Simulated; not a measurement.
Process, species as SMILES: C[Si](C)(N)N + H+ → C[Si](C)(N)[NH3+]
Geometries: B3LYP-D3(BJ)/def2-TZVP minima from the program, one conformer each, not searched for the lowest.

Quantity: proton affinity (electronic energy difference), positive where the reaction releases energy, in kcal/mol. Valence correlation only, unless marked. No spin-orbit coupling. Non-relativistic. CBS marks a two-point X^-3 extrapolation of the correlation energy; Hartree-Fock from the larger set.

```
level                                        program  proton affinity (kcal/mol)
------------------------------------  --------------  --------------------------
PBE0-D3(BJ)/def2-TZVPD               unnamed + dftd3                  (withheld)
BHLYP/def2-TZVPD                             unnamed                       233.2
B2PLYP-D4/def2-TZVPD                 unnamed + dftd4                  (withheld)
SCS-MP2/cc-pVTZ                              unnamed                       235.4
CCSD/cc-pwCVTZ                               unnamed                       235.1
CCSD/cc-pV(Q+d)Z                             unnamed                       233.6
CCSD(T)/CBS(cc-pV(T+d)Z,cc-pV(Q+d)Z)         unnamed                  (withheld)
```

Problem. Complete the blanks.

Solution. 
- PBE0-D3(BJ)/def2-TZVPD, proton affinity (kcal/mol): 234.4
- B2PLYP-D4/def2-TZVPD, proton affinity (kcal/mol): 231.1
- CCSD(T)/CBS(cc-pV(T+d)Z,cc-pV(Q+d)Z), proton affinity (kcal/mol): 231.7
